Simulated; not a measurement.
The tin ion Sn14+, configuration [Ar] 3d10 4s2 4p(1/2: 1, 3/2: 4) 4d(3/2: 1, 5/2: 0) (not the ground configuration).

All-electron calculation, Dirac Kohn-Sham, relativistic LDA (MacDonald-Vosko exchange, VWN5 correlation), spin-unpolarised, spherical densities, finite nucleus; Fermi nuclear charge, rms radius 4.6519 fm. Program: a radial shooting solver on a logarithmic mesh with Libxc functionals.

Energy parts (eV):
| part | energy |
|---|---|
| total | -165834.880 |
| kinetic | 174227.969 |
| electron-nucleus | -390668.666 |
| Hartree | 54403.926 |
| exchange-correlation | -3798.109 |

Orbitals (lengths in bohr, moments of r in powers of bohr; <r^-3> diverges for s and p1/2):
orbital  occ.  eigenvalue (eV)  <r^-3>
1s1/2       2        -29157.11       -
2s1/2       2        -4687.392       -
2p1/2       2        -4406.773       -
2p3/2       4        -4178.145    4277
3s1/2       2        -1158.845       -
3p1/2       2        -1044.159       -
3p3/2       4        -1001.785   808.0
3d3/2       4        -798.3897   128.1
3d5/2       6        -789.5184   119.6
4s1/2       2        -419.0434       -
4p1/2       1        -377.4733       -
4p3/2       4        -367.5729   190.7
4d3/2       1        -298.2689   26.91
4d5/2       0        -296.4148   25.15

The highest occupied level is 4d3/2 at -298.27 eV. The density falls to 0.001 e/bohr^3 at r = 1.88 bohr. The electron density at the nucleus is 1.891e+05 e/bohr^3.

Time and hardware: the calculation behind this took 0.11 s on one thread (processor not recorded).
